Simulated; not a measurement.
The same path of CH₆SSiTe (10 atoms, charge 0, multiplicity 1) was run twice with different band settings. Lost on the way: Si3–H8. Made: S4–H8.

All numbers below come from RKS PBE/def2-SVP.

Relaxed end points:

```xyz
10
Properties=species:S:1:pos:R:3
C -1.280 1.147 -0.746
Te -1.751 -0.844 0.032
Si 0.596 -1.230 0.854
S 2.117 -0.828 -0.653
H -0.349 1.074 -1.337
H -1.173 1.866 0.086
H -2.123 1.442 -1.398
H 0.658 -2.683 1.233
H 0.941 -0.374 2.044
H 2.446 0.378 -0.112
```

```xyz
10
Properties=species:S:1:pos:R:3
C -1.402 1.352 -0.794
Te -1.903 -0.744 -0.367
Si -0.250 -1.395 1.436
S 1.990 -1.676 -0.134
H -0.638 1.395 -1.592
H -1.023 1.814 0.135
H -2.326 1.862 -1.127
H 2.805 -2.259 0.794
H 0.248 0.061 1.606
H 2.582 -0.461 0.045
```

Common settings: movable images 9; climbing image yes; spring 5.0 eV/Å²; optimiser quadratic models (default); start path through a guess of the saddle point; iteration limit 60; end points relaxed.

| run | force threshold |
| --- | --- |
| 1 | 0.05 eV/Å |
| 2 | 0.5 eV/Å |

What does each run give, and how far can it be trusted?

Run 1: converged after 16 iterations, highest image 2.113 eV above the first end. A structure lower than the first end lies on the path between it and the top, so the climb from that side starts below the end, which may itself be a saddle point or a shallow side well. A structure lower than the last end lies on the path between it and the top, so the climb from that side starts below the end, which may itself be a saddle point or a shallow side well. A vibrational analysis at the climbing image gives one clearly imaginary mode, 684i cm⁻¹: a first-order saddle point.
Run 2: converged after 9 iterations, highest image 2.116 eV above the first end. The threshold of 0.5 eV/Å is loose, so the images may lie well off the minimum-energy path. The order of the stationary point at the top wasn't checked.
The orbitals stay closed-shell, which can raise the energy where a bond breaks towards radicals; this wasn't checked here.

Wall-clock times: PBE/def2-SVP relaxation (2 runs, 10 atoms), 30 to 33 s each; PBE/def2-SVP vibrational analysis, 57 s; PBE/def2-SVP path search (2 runs, 10 atoms), 2.3 to 3.7 min each. They ran on 2 threads of Intel Xeon 6975P-C (Granite Rapids). Launch command: `dft run input.yaml --threads 2 --pin off --max-ram 3072MiB --backend cpu --events-out ev --progress --plain --runs-dir out`. This isn't a like-for-like benchmark. The hosts were shared, so the times are rough. The program was a development build.
